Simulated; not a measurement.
Input (PBE/def2-TZVP):

Input:
```yaml
crystal:
  periodic: [false, false, false]
  atoms:
    - {symbol: Li, position_ang: [-0.00000000, -0.00000000, -0.42399676]}
    - {symbol: H, position_ang: [0.00000000, 0.00000000, 1.27199027]}
basis:
  gaussian:
    orbitals: def2-TZVP
hamiltonian:
  xc: {name: PBE}
total_charge: -1
magnetization: {spin_polarized: true, initial_magnetization: 1}
relax: {f_tol: 0.003, max_steps: 100}
```

End of the output:

```
mean field -219.03007681 eV, -8.0492068590 hartree, gradient 3.0e-5 eV, S^2 0.750690; 0 other end points of the search recorded, 0 dependent functions left out
the calculation of the forces begins
reference -219.03011105 eV, -8.0492081170 hartree; 3, 2 occupied and 17, 18 virtual orbitals, 173 factors
relax step   3: F+E_penalty+E_count = -219.03007681 eV  Δ(F+E_penalty+E_count) = -3.233e-6 eV  max|allowed force component| = 1.700e-5 eV/Å  Δτ_max = 0.0006 Å  (18 SCF iters, accepted)
integrals: 0.00 GiB planned
173 factors; their error is unknown
mean field: 0.05 GiB planned
mean field evaluation 32: about -219.0305 eV, gradient 7.4e-2 eV
mean field -219.03007681 eV, -8.0492068590 hartree, gradient 3.0e-5 eV, S^2 0.750690; 1 other end points of the search recorded, 0 dependent functions left out
the calculation of the forces begins
reference -219.03011105 eV, -8.0492081170 hartree; 3, 2 occupied and 17, 18 virtual orbitals, 173 factors
Total energy: -219.03011105 eV, -8.0492081170 hartree
Atom 0 at     0.000000    -0.000000    -0.431450 Å, force     0.000000     0.000000     0.000017 eV/Å
Atom 1 at    -0.000000     0.000000     1.279443 Å, force    -0.000000    -0.000000    -0.000017 eV/Å
Dipole moment:    -0.000000    -0.000000     0.169872 e Å
```
